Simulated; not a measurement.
Nb33+, 8 electrons, occupied as [He] 2s2 2p4 (the NIST ground configuration). Calculated with a radial shooting solver on a logarithmic mesh with Libxc functionals: scalar-relativistic Kohn-Sham, r2SCAN, spin-polarised, spherical densities, finite nucleus; open shells are filled with parallel spins first (spin-orbit coupling, left out, can overturn this in heavy ions); meta-GGA in the generalised Kohn-Sham scheme; Fermi nuclear charge, rms radius 4.324 fm.

Unscreened Slater integrals over Kohn-Sham orbitals (hartree). They are taken over the spin-up orbitals.

| integral | value |
|---|---|
| F0(2p,2p) | 6.9303 |
| F2(2p,2p) | 3.3102 |
| F0(2p,2s) | 6.3249 |
| G1(2p,2s) | 3.5696 |
| F0(2p,1s) | 9.3863 |
| G1(2p,1s) | 1.7876 |
| F0(2s,2s) | 5.9455 |
| F0(2s,1s) | 8.3478 |
| G0(2s,1s) | 0.83293 |
| F0(1s,1s) | 26.140 |

Derived for the open shells (J is the average intra-shell exchange parameter used in DFT+U). 2p: J = F2/5 = 0.6620 hartree.

The calculation behind this needed 0.1 s of wall time on one thread (processor not recorded).
